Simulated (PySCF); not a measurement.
Isomers of C8H11P and their computed core-level spectra.

The calculation used delta-SCF UKS SCAN, pcX-2 on the ionised atom, pcseg-1 elsewhere, spin-free X2C in PySCF. Geometries: PBE0-D3(BJ)/def2-SVP; isolated species, one conformer each.

Line lists (1s up to Mg, 2p3/2 beyond; areas count atoms within a level, one atom standing for each set equivalent by bonding):
1. C 1s: 289.82 (area 2), 289.94 (area 2), 290.08 (area 1), 290.18 (area 1), 290.38 (area 1), 290.74 (area 1) eV; P 2p3/2: 135.87 eV
2. C 1s: 288.27 (area 1), 290.11 (area 1), 290.16 (area 1), 290.29 (area 1), 290.72 (area 1), 290.75 (area 1), 290.91 (area 1), 291.45 (area 1) eV; P 2p3/2: 137.02 eV
3. C 1s: 289.57 (area 2), 290.07 (area 1), 290.28 (area 2), 290.65 (area 2), 290.68 (area 1) eV; P 2p3/2: 135.33 eV

Structures:
A. `C(=C)P1C=CC(C)C=C1`
B. `C#CC[P@@]1(=C)C=C1CC`
C. `Cc1cpcc(C)c1C`

**Question.** Match each list to its structure.

**Answer.** 
- 1 = A: no other candidate has these counts of sites. C 1s: 289.82 alkene CH carbon (×2), 289.94 alkene CH carbon (×2), 290.08 alkene CH carbon, 290.18 terminal =CH2 carbon, 290.38 methyl carbon, 290.74 allylic carbon; P 2p3/2: 135.87 phosphine phosphorus.
- 2 = B: no other candidate has these counts of sites. C 1s: 288.27 carbon bonded to P and 2 H, 290.11 alkene CH carbon, 290.16 terminal alkyne carbon, 290.29 fully substituted alkene carbon, 290.72 methyl carbon, 290.75 alkyne carbon, 290.91 allylic carbon, 291.45 sp3 carbon bound to phosphorus; P 2p3/2: 137.02 phosphorus bonded to 4 C.
- 3 = C: no other candidate has these counts of sites. C 1s: 289.57 aromatic CH carbon (×2), 290.07 substituted aromatic carbon, 290.28 substituted aromatic carbon (×2), 290.65 benzylic-type carbon (×2), 290.68 benzylic-type carbon; P 2p3/2: 135.33 phosphorus bonded to 2 C.

For 2p shells one spin-free hole was relaxed; a mean-field spin–orbit operator and the ground-state splitting of the three 2p orbitals were then diagonalised within the shell. The shell's mean is (2 × 2p3/2 + 2p1/2)/3, and the degeneracies 2j + 1 give areas of 2:1. 3 of these hole states are spin-contaminated (⟨S²⟩ up to 0.95, against 0.75; counted from 0.85) and less certain.

Run times: 3 timed runs behind this (inputs of 20 atoms) took 3 to 5.1 min of wall time each, on one thread of Arm Neoverse V2 or Intel Xeon 6975P-C (where recorded). Some hosts were shared with other jobs.
